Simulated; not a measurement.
Consider the ligand exchange at the Si–C bond: `[SiH3]C[SiH2][GaH2]` + NH₃ → `N[SiH2][GaH2]` + `C[SiH3]`.

Program: an electronic-structure code. Geometries: PBE0-D4/def2-TZVP. ΔE: electronic, gas phase. CCSD(T)/CBS is the MP2 limit (def2-TZVPP, def2-QZVPP) plus CCSD(T) − MP2 in def2-TZVPP, frozen cores. This one scheme is used for every species. Functionals use def2-TZVPP. For Ga outer-core shells are correlated without core-valence functions, which leaves a few kJ/mol of doubt a bond. Scalar relativity is left out up to krypton. One conformer a species, not always the lowest.

```
             level  ΔE (kJ/mol)
            PBE-D4        -18.3
        r2SCANh-D4        -26.0
RPA@PBE/def2-TZVPP        -27.8
     HF/def2-TZVPP        -66.4
    MP2/def2-TZVPP        -25.2
SCS-MP2/def2-TZVPP        -33.9
      HF/CBS(def2)        -67.6
    CCSD/CBS(def2)        -31.6
```

Task: What does CCSD(T)/CBS give? (An estimate is asked.)

Result: the program gave: -25.5 kJ/mol. The listed levels differ from it by 7.2, -0.5, -2.3, -40.9, 0.3, -8.4, -42.1, -6.1 kJ/mol.

Largest T1 diagnostic among the species: 0.013.

In def2-TZVPP, CCSD(T) changes the Hartree–Fock value by +40.4 kJ/mol (the triples alone add +6.1 kJ/mol) and MP2 changes it by +41.2 kJ/mol. Leaving LDA and LC-ωPBE aside and taking each functional with its dispersion term where it has one, the values, not all of them listed here, spread over 21.9 kJ/mol, from B2PLYP to PBE-D4. LDA lies +16.1 kJ/mol from PBE without D4. The D4 term adds +14.5 kJ/mol with B3LYP and +8.0 kJ/mol with PBE0; it sums over pairs of atoms, weighted by their polarisabilities, and B3LYP, whose exchange is more repulsive, gets the larger term.

CCSD(T)/CBS has its own doubt, a few kJ/mol and more with outer-core shells, so smaller differences from it don't rank the levels.

B3LYP here is the variant with VWN-RPA as its local correlation; programs differ in this.

Wall times of runs on species here (4 to 13 atoms): LC-wPBE/def2-TZVPP single point (4 runs), 0.75 to 4.2 s each; PBE0-D4/def2-TZVPP single point (4 runs), 0.46 to 6 s each; r2SCANh-D4/def2-TZVPP single point (4 runs), 1.2 to 9.5 s each; PBE0-D4/def2-TZVP relaxation (4 runs), 2.4 s to 1.9 min each; MP2/def2-QZVPP single point (2 runs), 19 to 49 s each; PBE0-D4/def2-TZVP vibrational analysis (4 runs), 7.5 s to 4.1 min each. They ran on 2 to 4 threads of various AMD EPYC and Arm Neoverse processors. The hosts were shared, so the times are rough. The program was a development build.
